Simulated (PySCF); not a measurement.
H5AlFN, singlet, at a GFN2-xTB geometry (such geometries of metal compounds can be far from the true shape).

Input for PySCF:
```python
from pyscf import gto, scf, dft
from pyscf.prop import polarizability

mol = gto.Mole()
mol.atom = '''
    Al   -0.41299820   -0.16821948    0.55813365
    H     0.30196733   -0.97220540    1.66609564
    H    -1.87920956   -0.49200531    0.19683620
    F     0.07964053    1.40255948    0.34017077
    N     0.56884933   -0.87064551   -1.12903482
    H     0.21589509   -0.35850343   -1.93553841
    H     0.47240659   -1.86470720   -1.31075211
    H     1.55920714   -0.65424220   -1.03067190
'''
mol.basis = '6-31+g*'
mol.verbose = 4
mol.build()

mf = dft.RKS(mol)
mf.xc = 'pbe0'
mf.kernel()
alpha = mf.Polarizability().polarizability()[2, 2]
print('alpha_zz =', alpha)
```

### Question
What is the computed total energy (PySCF with PBE0/6-31+G*, polarisability)?

### Answer
-399.8337 Eh

### Question
Give the HOMO-LUMO gap at the level PBE0/6-31+G*, polarisability.

### Answer
6.96 eV

### Question
Predict the polarisability along z from PBE0/6-31+G*, polarisability.

### Answer
35.0 bohr³

### Question
Predict the dipole moment from PBE0/6-31+G*, polarisability.

### Answer
5.55 D

### Question
Predict the Mulliken (on the basis functions themselves) charges in atom order from PBE0/6-31+G*, polarisability.

### Answer
Al1 0.52, H2 -0.14, H3 -0.14, F4 -0.44, N5 -1.19, H6 0.47, H7 0.45, H8 0.47

### Question
Roughly what does it cost on one core?

### Answer
around 15 core-seconds (rough).
